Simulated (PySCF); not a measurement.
A side-by-side comparison of computed properties.

First species: C6H8O2.
Z-matrix (Å and degrees, GFN2-xTB geometry), rows numbered from 1:
```
C 
O   1  1.4212
C   2  1.3407  1  116.06
O   3  1.2023  2  123.55  1    -0.99
C   3  1.5055  2  110.61  1   177.33
C   5  1.5159  3  112.90  2   -96.26
C   6  1.3280  5   94.11  3  -115.85
C   7  1.5033  6   94.38  5     0.03
H   1  1.0918  2  110.33  3   -57.63
H   1  1.0867  2  106.31  3  -177.69
H   1  1.0918  2  110.22  3    62.42
H   5  1.0900  3  109.87  2    33.44
H   6  1.0739  5  130.36  3    63.39
H   7  1.0742  6  134.37  5  -179.72
H   8  1.0883  5  114.68  3  -130.19
H   8  1.0880  5  113.55  3    -2.49
```

Second species: C6H8O2.
SMILES with atom numbers: `[CH2:1]=[CH:2]/[CH:3]=[CH:4]/[O:5][C:6]([CH3:7])=[O:8]` (hydrogens: H9, H10 on C1; H11 on C2; H12 on C3; H13 on C4; H14, H15, H16 on C7)

Levels: CAM-B3LYP/def2-SVPD for dipole moment, HOMO energy, LUMO energy, HOMO–LUMO gap, static isotropic polarisability and electronic spatial extent ⟨r²⟩ about the centre of nuclear charge; TDDFT CAM-B3LYP/def2-SVPD for lowest singlet excitation; TDA CAM-B3LYP/def2-SVPD for lowest triplet excitation (Tamm–Dancoff); GFN2-xTB for rotational constant A and rotational constant C. Geometries: GFN2-xTB. All species are isolated and taken at one optimised geometry, non-relativistic unless stated; the electronic structure was computed with PySCF and density fitting.

Dipoles, sizes and rotational constants follow the conformer. The torsions of the flexible species, by atom-mapped SMILES:
- `[CH3:1][O:2][C:3](=[O:4])[C@@H:5]1[CH:6]=[CH:7][CH2:8]1`: C1–O2–C3–O4 -1°, O2–C3–C5–C6 -96°
- `[CH2:1]=[CH:2]/[CH:3]=[CH:4]/[O:5][C:6]([CH3:7])=[O:8]`: C1–C2–C3–C4 180°, C3–C4–O5–C6 180°, C4–O5–C6–C7 180°

Values for the first species:

| Item | Value |
| --- | --- |
| Dipole moment | 1.65 D |
| HOMO energy | -8.69 eV |
| LUMO energy | 0.99 eV |
| HOMO–LUMO gap | 9.68 eV |
| Lowest singlet excitation | 5.80 eV |
| Lowest triplet excitation (Tamm–Dancoff) | 4.29 eV |
| Static isotropic polarisability | 73.8 au |
| Electronic spatial extent ⟨r²⟩ about the centre of nuclear charge | 1034 bohr² |
| Rotational constant A | 5.513 GHz |
| Rotational constant C | 1.197 GHz |

Question: Estimate the same properties for the second species, and the change in each.

Answer: 
```
                                                         property       first      second  second less first
                                                    dipole moment      1.65 D      1.94 D            +0.29 D
                                                      HOMO energy    -8.69 eV    -7.83 eV           +0.86 eV
                                                      LUMO energy     0.99 eV     0.02 eV           -0.97 eV
                                                    HOMO–LUMO gap     9.68 eV     7.85 eV           -1.83 eV
                                        lowest singlet excitation     5.80 eV     5.50 eV           -0.30 eV
                         lowest triplet excitation (Tamm–Dancoff)     4.29 eV     3.13 eV           -1.16 eV
                                  static isotropic polarisability     73.8 au     90.1 au           +16.3 au
electronic spatial extent ⟨r²⟩ about the centre of nuclear charge  1034 bohr²  1540 bohr²         +506 bohr²
                                            rotational constant A   5.513 GHz   8.482 GHz         +2.969 GHz
                                            rotational constant C   1.197 GHz   0.719 GHz         -0.478 GHz
```

On the first: The polarisability is 10.94 Å³ as a volume (1 au = 0.148185 Å³), or 1.23 au for each of the 60 electrons. No computed singlet falls in the visible range (750 to 380 nm, 1.65 to 3.26 eV); S1 lies 2.54 eV above its blue end.

On the second: A dipole of 1.94 D is allowed in Cs, and pure rotational transitions are dipole-allowed. The principal polarisabilities are 53.4, 72.6 and 144.5 au; their mean is the isotropic value.

Of two timed runs behind this (TDDFT CAM-B3LYP/def2-SVPD; inputs of 16 atoms), the shorter took 60 s of wall time and the longer 96 s, on one thread (processor not recorded).
